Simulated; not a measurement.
C₁₃H₂₈MoO₃⁺, that is Mo(CH)(OtBu)3 with one electron fewer. Charge 1, multiplicity 2. Geometry PBE-D4/def2-SVP; atoms count from 1.

```xyz
45

Mo    0.002   -0.072   -0.350
C    -0.115    0.998   -1.817
H    -0.186    1.622   -2.725
O     1.745   -0.625   -0.213
C     3.075   -0.473   -0.837
C     3.395    1.021   -0.883
C     4.030   -1.240    0.079
C     2.992   -1.091   -2.233
H     4.392    1.183   -1.337
H     2.651    1.565   -1.502
H     3.406    1.457    0.135
H     4.027   -0.811    1.100
H     5.061   -1.178   -0.321
H     3.745   -2.308    0.140
H     2.249   -0.557   -2.859
H     2.712   -2.162   -2.176
H     3.977   -1.019   -2.736
O    -1.168   -1.429   -0.739
C    -2.357   -2.214   -0.391
C    -2.780   -2.895   -1.698
C    -1.904   -3.232    0.665
C    -3.418   -1.251    0.140
H    -3.672   -3.522   -1.502
H    -3.042   -2.143   -2.467
H    -1.971   -3.544   -2.086
H    -1.090   -3.873    0.274
H    -2.760   -3.881    0.934
H    -1.557   -2.721    1.586
H    -3.679   -0.491   -0.624
H    -3.067   -0.737    1.058
H    -4.339   -1.810    0.396
O    -0.382    0.971    1.104
C    -0.672    2.355    1.533
C     0.432    3.249    0.968
C    -2.051    2.717    0.977
C    -0.653    2.312    3.062
H     0.265    4.299    1.276
H     1.428    2.935    1.340
H     0.435    3.218   -0.143
H    -2.055    2.671   -0.131
H    -2.319    3.749    1.278
H    -2.829    2.033    1.371
H     0.338    1.988    3.436
H    -1.425    1.617    3.448
H    -0.865    3.321    3.467
```

In the def2 sets Mo takes a core potential; there is no spin–orbit coupling. Single mean-field runs in def2-TZVP are fitted with def2-universal-jkfit.

(1) Estimate the Mulliken populations of the heavy atoms from the PBE0/def2-TZVP orbitals of the program.

(2) Where does the spin sit?

(3) And the Mayer bond orders between heavy atoms (over 0.3)?

## Answers

(1) 
```tsv
atom	charge (e)	spin (α − β)	d electrons
Mo1	1.53	-0.05	3.75
C2	-0.28	0.80	–
O4	-0.54	0.00	–
C5	0.17	0.00	–
C6	-0.40	0.01	–
C7	-0.34	0.00	–
C8	-0.38	0.00	–
O18	-0.50	0.23	–
C19	0.12	-0.01	–
C20	-0.34	0.01	–
C21	-0.37	0.02	–
C22	-0.39	0.00	–
O32	-0.53	0.01	–
C33	0.16	0.00	–
C34	-0.39	0.01	–
C35	-0.38	0.00	–
C36	-0.34	0.00	–
```
Mulliken values depend strongly on the basis.

(2) Summed by element: Mo -0.05, C 0.84, H -0.02, O 0.24, of 1 unpaired in all. Largest on single atoms: C2 0.80, O18 0.23, Mo1 -0.05.

(3) Mo1–C2 2.08 (1.82 Å); Mo1–O4 1.08 (1.83 Å); Mo1–O18 1.12 (1.83 Å); Mo1–O32 1.09 (1.83 Å); O4–C5 0.76 (1.48 Å); C5–C6 0.99 (1.53 Å); C5–C7 1.00 (1.53 Å); C5–C8 1.01 (1.53 Å); O18–C19 0.75 (1.47 Å); C19–C20 1.00 (1.53 Å); C19–C21 1.00 (1.53 Å); C19–C22 1.01 (1.53 Å); O32–C33 0.75 (1.48 Å); C33–C34 1.00 (1.53 Å); C33–C35 1.00 (1.53 Å); C33–C36 1.00 (1.53 Å).
